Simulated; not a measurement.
Question: Species: No II. Configuration: [Rn] 5f14 6d0.5 7s0.5 (fractional occupations, a model configuration). Method: non-relativistic Kohn-Sham, LDA (Slater exchange, Perdew-Wang correlation), spin-polarised, spherical densities, point nucleus; open shells are filled with parallel spins first (spin-orbit coupling, left out, can overturn this in heavy ions); relativity is left out, which matters for an element this heavy; computed with a radial shooting solver on a logarithmic mesh with Libxc functionals. Some entries of the table are withheld. Estimate them.

orbital,occ.,eigenvalue (Ry),r(max) (bohr),<r^2> (bohr^2)
1s up,1,-9142.989,0.009845,0.0002933
1s down,1,-9142.989,0.009845,0.0002933
2s up,1,-1619.056,0.05311,0.004468
2s down,1,-1619.056,0.05311,0.004468
2p up,3,-1572.310,0.04104,0.003270
2p down,3,-1572.310,0.04103,0.003270
3s up,1,-421.5065,0.1426,0.02650
3s down,1,-421.5064,0.1426,0.02650
3p up,3,-398.0190,0.1333,0.02404
3p down,3,-398.0188,0.1333,0.02404
3d up,5,-353.9830,0.1034,0.01800
3d down,5,-353.9827,0.1034,0.01800
4s up,1,-111.6101,0.3070,0.1149
4s down,1,-111.6097,0.3070,0.1149
4p up,3,-100.3558,0.3027,0.1141
4p down,3,-100.3554,0.3027,0.1141
4d up,5,-79.21833,0.2888,0.1103
4d down,5,-79.21789,0.2888,0.1103
4f up,7,-49.57783,0.2398,0.09760
4f down,7,-49.57746,0.2398,0.09760
5s up,1,-24.35286,0.6138,0.4611
5s down,1,-24.35225,0.6138,0.4611
5p up,3,-19.70504,0.6274,0.4946
5p down,3,-19.70440,0.6274,0.4946
5d up,5,-11.40931,0.6596,0.5904
5d down,5,-11.40845,0.6596,0.5903
6s up,1,-3.35044,1.330,2.481
6s down,1,-3.33934,1.329,2.471
6p up,3,-2.11521,1.463,3.256
6p down,3,-2.09953,1.461,3.228
5f up,7,-1.52793,(1),1.151
5f down,7,-1.52446,(2),1.144
7s up,0.5,-0.58387,3.615,18.83
7s down,0,-0.53714,3.618,19.49
6d up,0.5,-0.52951,2.129,9.817
6d down,0,-0.49302,2.098,9.646

Answer: 
(1) 5f up r(max) (bohr): 0.7570
(2) 5f down r(max) (bohr): 0.7569

Cost: the run behind this took 0.28 s of wall time on one thread (processor not recorded).
